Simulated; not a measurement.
Values are calculated unless marked as measured or tabulated.
Sr+, configuration [Ar] 3d10 4s2 4p5.5 5s1 6s0.5 (fractional occupations, a model configuration). Level of theory: Dirac Kohn-Sham, BLYP, spin-unpolarised, spherical densities, finite nucleus; open shells are shared between the two j in proportion to 2j + 1; Fermi nuclear charge, rms radius 4.224 fm (a radial shooting solver on a logarithmic mesh with Libxc functionals).

Unscreened Slater integrals over Kohn-Sham orbitals (cm^-1). Large and small components are both included. Empty in this configuration: 5p1/2.

integral,value
"F0(6s1/2,6s1/2)",24363
"F0(6s1/2,5s1/2)",30157
"G0(6s1/2,5s1/2)",1903.1
"F0(6s1/2,4p3/2)",32756
"G1(6s1/2,4p3/2)",1097.2
"F0(6s1/2,4p1/2)",32794
"G1(6s1/2,4p1/2)",1065.3
"F0(6s1/2,5p1/2)",29148
"G1(6s1/2,5p1/2)",3685.1
"F0(5s1/2,5s1/2)",54436
"F0(5s1/2,4p3/2)",67825
"G1(5s1/2,4p3/2)",5698.7
"F0(5s1/2,4p1/2)",67997
"G1(5s1/2,4p1/2)",5451.8
"F0(5s1/2,5p1/2)",48455
"G1(5s1/2,5p1/2)",30828
"F0(4p3/2,4p3/2)",128020
"F2(4p3/2,4p3/2)",67188
"F0(4p3/2,4p1/2)",129330
"G2(4p3/2,4p1/2)",67793
"F0(4p3/2,5p1/2)",56677
"G2(4p3/2,5p1/2)",3648.8
"F0(4p1/2,4p1/2)",130690
"F0(4p1/2,5p1/2)",56796
"G0(4p1/2,5p1/2)",2855.5
"F0(5p1/2,5p1/2)",44364

Run time: the calculation behind this needed 0.13 s of wall time on one thread (processor not recorded).
